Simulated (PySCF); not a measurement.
## A survey of 33S NMR shifts

PySCF 2.14.0 with density-fitted response routines calculation with GFN2-xTB structure and σ from GIAO-PBE0/pcSseg-1; one computed conformer, no solvent, non-relativistic, one averaged value for each set of equivalent atoms.

Shieldings were converted by a linear fit to measured shifts: 33S: δ = 158.28 − 0.937σ (rms 33.3 ppm, 20 shifts vs sulfate, solution or neat liquid). Occasional misses reach two or three times the rms, and more in compound classes unlike the fitted ones.

Q: Give the 33S shifts of `C[SiH2][Si@@H](SC)C(F)(F)F`, `COC[P@H](=S)C1=CCCC1`, `CSc1cc(C2CC2)nnn1`.

A: 
```csv
compound,environment,δ (ppm)
C[SiH2][Si@@H](SC)C(F)(F)F,"sulfur bonded to C, Si",-512
COC[P@H](=S)C1=CCCC1,sulfur bonded to P,-554
CSc1cc(C2CC2)nnn1,sulfide sulfur,-289
```

Q: Order these by 33S shift, lowest first.
A. CSCP1CCC(=O)CC1
B. CCC1=C(OC)[P@H](=S)CC1
C. O=P1(C2CC2)CCSCC1
D. CCP1(=S)CCC(=O)CC1

A: D (-592 ppm, sulfur bonded to P), B (-515 ppm, sulfur bonded to P), A (-376 ppm, sulfide sulfur), C (-291 ppm, sulfide sulfur).

Run times: 7 timed runs behind this (PBE0/pcSseg-1 NMR shielding; inputs of 18 to 23 atoms) took 50 s to 3.1 min of wall time each (median 78 s), on one thread of Arm Neoverse V1 or Intel Xeon at 2.5 GHz (where recorded). Some hosts were shared with other jobs, which can slow a run.
